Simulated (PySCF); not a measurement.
Electric field gradients and quadrupole coupling constants

Species: trans-Sn(OMe2)2F4, C4H12F4O2Sn.
Cartesian coordinates in Å at the PBE0-D3(BJ)/def2-SVP level; atoms count from 1:
```
atom  x, y, z in Å
Sn1   -0.009    0.001   -0.003
O2     0.147    0.183    2.180
C3    -0.456    1.314    2.795
C4     1.322   -0.321    2.803
H5    -1.375    1.523    2.235
H6     0.216    2.184    2.748
H7    -0.699    1.064    3.839
H8     2.129    0.427    2.769
H9     1.086   -0.590    3.844
H10    1.620   -1.213    2.241
O11   -0.161   -0.187   -2.186
C12   -1.330    0.316   -2.818
C13    0.443   -1.323   -2.792
H14   -1.631    1.211   -2.261
H15   -2.138   -0.430   -2.788
H16   -1.088    0.583   -3.858
H17   -0.238   -2.186   -2.759
H18    0.704   -1.076   -3.832
H19    1.349   -1.542   -2.217
F20    1.934    0.024   -0.129
F21   -1.954   -0.024    0.106
F22   -0.094    1.943   -0.129
F23    0.079   -1.939    0.134
```

Field gradients from the PBE0/pcSseg-1 (def2-TZVP on Sn) density (PySCF, non-relativistic but for the core potentials past Kr), principal values in atomic units, ordered |Vxx| ≤ |Vyy| ≤ |Vzz|:

```tsv
atom	Vxx	Vyy	Vzz
O2	0.3309	1.7089	-2.0398
O11	0.3305	1.7092	-2.0397
```

Question: Find the asymmetry η = (Vxx − Vyy)/Vzz and the couplings χ = eQV/h (234.96 MHz × Q in barn × V in au), with Q(17O) = −0.0256 b.

Answer: 
```
atom                  environment  nucleus     η  χzz (MHz)  χxx (MHz)  χyy (MHz)
  O2  oxygen bonded to 2 C and Sn      17O  0.68      12.27      -1.99     -10.28
 O11  oxygen bonded to 2 C and Sn      17O  0.68      12.27      -1.99     -10.28
```

The tensor is traceless: Vxx + Vyy + Vzz = 0.

Question: What is Vzz at O2 in SI units (1 au = 9.71736 × 10²¹ V/m²)?

Answer: -2.0398 au = -19.821 × 10²¹ V/m².

Question: And the gradient at the other heavy atoms, for which no coupling is worked out here?

Answer: 
```json
{"atom": "C3", "environment": "carbon bonded to O and 3 H", "Vzz (au)": "0.523", "η": "0.10"}
{"atom": "C4", "environment": "carbon bonded to O and 3 H", "Vzz (au)": "0.523", "η": "0.11"}
{"atom": "C12", "environment": "carbon bonded to O and 3 H", "Vzz (au)": "0.521", "η": "0.10"}
{"atom": "C13", "environment": "carbon bonded to O and 3 H", "Vzz (au)": "0.523", "η": "0.11"}
{"atom": "F20", "environment": "fluorine bonded to Sn", "Vzz (au)": "1.472", "η": "0.19"}
{"atom": "F21", "environment": "fluorine bonded to Sn", "Vzz (au)": "1.473", "η": "0.19"}
{"atom": "F22", "environment": "fluorine bonded to Sn", "Vzz (au)": "1.476", "η": "0.19"}
{"atom": "F23", "environment": "fluorine bonded to Sn", "Vzz (au)": "1.475", "η": "0.19"}
```

Question: What couplings would deuterons (Q(2H) = 0.00286 b) have in place of the hydrogens, at this geometry?

Answer: 
```
atom  bonded to  bond length (Å)  Vzz (au)     η  χzz (kHz)
  H5         C3            1.096    0.2806  0.12        189
  H6         C3            1.100    0.2791  0.11        188
  H7         C3            1.101    0.2811  0.10        189
  H8         C4            1.101    0.2788  0.11        187
  H9         C4            1.101    0.2814  0.10        189
 H10         C4            1.096    0.2807  0.12        189
 H14        C12            1.096    0.2808  0.12        189
 H15        C12            1.101    0.2789  0.11        187
 H16        C12            1.101    0.2811  0.10        189
 H17        C13            1.101    0.2789  0.11        187
 H18        C13            1.101    0.2812  0.10        189
 H19        C13            1.096    0.2805  0.12        189
```

Geometry: PBE0-D3(BJ)/def2-SVP; no solvent, vibrations or thermal averaging. Atoms past krypton carry effective core potentials; spin–orbit coupling is left out. The small basis limits the accuracy of the gradients.

The PBE0/pcSseg-1 Sn:def2-TZVP NMR shielding run behind this (23 atoms in its input) took 53 s of wall time on 2 threads of Intel Xeon 6975P-C, with a peak memory of 2.2 GiB. The host was shared with other jobs.
